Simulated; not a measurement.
Pa63+, configuration [Ar] 3d10 (the NIST ground configuration).

Calculated with a radial shooting solver on a logarithmic mesh with Libxc functionals: non-relativistic Kohn-Sham, PBE, spin-polarised, spherical densities, point nucleus; relativity is left out, which matters for an element this heavy.

Energy parts (hartree):
part                       energy
total                 -21594.3402
kinetic                21592.7131
electron-nucleus      -46225.3464
Hartree                 3315.9026
exchange-correlation    -277.6095

Orbitals (lengths in bohr, moments of r in powers of bohr):
orbital	occ.	eigenvalue (hartree)	<r>
1s	2	-3751.857	0.01662
2s	2	-764.1271	0.06939
2p	6	-744.3399	0.05850
3s	2	-287.7285	0.1688
3p	6	-278.5399	0.1598
3d	10	-261.8727	0.1381

The highest occupied level is 3d at -7125.9 eV. The electron density at the nucleus is 5.407e+05 e/bohr^3.

Cost: the run behind this needed 0.11 s of wall time on one thread (processor not recorded).
